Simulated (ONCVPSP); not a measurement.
# polonium, ONCV: configuration errors across variants

```
Element                 : Po (Z = 84)
Generator               : ONCVPSP 4.0.1
Type                    : optimised norm-conserving Vanderbilt (ONCV)
Functional              : PBE
Relativity              : scalar-relativistic
Frozen core             : [Kr] 4d10 4f14
Valence charge          : 24
Reference configuration : 5s2 5p6 5d10 6s2 6p3.75 (charge +0.25)
Partial waves           : 5s+6s: rc 1.55 bohr, ncon 4, nbas 7, qcut 7.8 1/bohr, 2 projectors; 5p+6p: rc 1.25 bohr, ncon 4, nbas 7, qcut 12 1/bohr, 2 projectors; 5d: rc 1.15 bohr, ncon 3, nbas 6, qcut 8.5 1/bohr, 2 projectors, debl 2.4 Ha
Local potential         : polynomial inside 1.00 bohr (lpopt 5, dvloc0 2 Ha)
Core correction         : Teter function, fcfact 1.75, rcfact 1.1
```

All-electron excitation energies from the reference (eV): (1) 5s2 5p6 5d10 6s2 6p4 -1.621; (2) 5s2 5p6 5d10 6s2 6p3 7.589; (3) 5s2 5p6 5d10 6s2 6p2 24.584; (4) 5s2 5p6 5d9 6s2 6p5 27.730.

Errors AE − PS in meV (a dash: test not solved or not reliable):

```csv
change,(1),(2),(3),(4),bound ghosts,GHOST(+) flags above zero
base,+0.6,-3.1,-10,-14,none,s
"local potential polynomial inside 1.00 bohr (lpopt 5, dvloc0 0 Ha)",+0.6,-3.1,-10,-13,none,s
"local potential polynomial inside 1.00 bohr (lpopt 5, dvloc0 0.5 Ha)",+0.6,-3.1,-10,-14,none,s
"local potential polynomial inside 1.00 bohr (lpopt 5, dvloc0 2.5 Ha)",+0.6,-3.1,-10,-14,none,s
"local potential polynomial inside 1.00 bohr (lpopt 5, dvloc0 4.5 Ha)",+0.6,-3.1,-10,-14,none,s
"local potential polynomial inside 1.00 bohr (lpopt 5, dvloc0 6 Ha)",+0.6,-3.1,-10,-14,none,s
"local potential polynomial inside 1.00 bohr (lpopt 5, dvloc0 7.5 Ha)",+0.6,-3.1,-10,-14,none,none
"local potential polynomial inside 1.00 bohr (lpopt 5, dvloc0 9 Ha)",+0.6,-3.1,-10,-14,none,none
```

Task: Give the same row for: local potential polynomial inside 1.00 bohr (lpopt 5, dvloc0 -2 Ha).

Result: +0.6, -3.1, -10, -13; bound ghosts: none; GHOST(+) flags above zero: s.

Timing: 9 timed runs behind this needed 3.3 s of wall time each, on one thread (processor not recorded).
